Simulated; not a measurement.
Ideal-gas functions of `[F][GeH]([F])[SiH3]` at 400 K and 1 bar, from a frequency run at PBE0-D4/def2-TZVP.

Molar mass 142.72 g/mol, point group Cs (symmetry number 1), electronic degeneracy 1, moments of inertia 96.763, 204.899, 256.221 u Å². Harmonic wavenumbers (cm⁻¹, unscaled): 76, 117, 157, 235, 355, 504, 509, 688, 702, 728, 734, 865, 931, 933, 2158, 2236, 2252, 2261.

Use S(trans) = R[1.5 ln M + 2.5 ln T − 1.1517]; rotational temperatures θ = 24.2544 K / I; S(rot) = R[ln(√π/σ · √(T³/θAθBθC)) + 1.5]; for each mode x = 1.438777 ν̃/T, S = R[x/(eˣ − 1) − ln(1 − e⁻ˣ)] and H = RT x/(eˣ − 1); 1 cm⁻¹ = 0.0119627 kJ/mol; R = 8.31446 J/(mol·K).

By hand: the entropy, in J/(mol·K).

Translation 176.8. Rotation: θ = 0.2507, 0.1184, 0.0947 K, giving 116.4. Vibration, mode by mode: 19.12, 15.57, 13.18, 9.96, 6.82, 4.42, 4.36, 2.62, 2.52, 2.34, 2.30, 1.58, 1.31, 1.30, 0.03, 0.02, 0.02, 0.02, in all 87.5. Electronic 0.0. Sum 380.7 J/(mol·K).

By hand: H − E and G − E in kJ/mol, counted from the electronic energy.

Zero-point energy ½ × 16441 × 0.0119627 = 98.3; thermal vibration 18.3; translation, rotation and pV give 4 RT = 13.3. H − E = 129.9 kJ/mol, and G − E = 129.9 − 400 × 380.7/1000 = -22.4 kJ/mol.

Vibration gives 23 % of the entropy, 34.7 J/(mol·K) of it from the modes under 150 cm⁻¹: soft modes count most, and the harmonic formula is weakest for them.

Wall times of runs on this molecule (8 atoms): PBE0-D4/def2-TZVP relaxation, 15 s; PBE0-D4/def2-TZVP vibrational analysis, 75 s. They ran on 4 threads of Arm Neoverse V1. The hosts were shared, so the times are rough. The program was a development build.
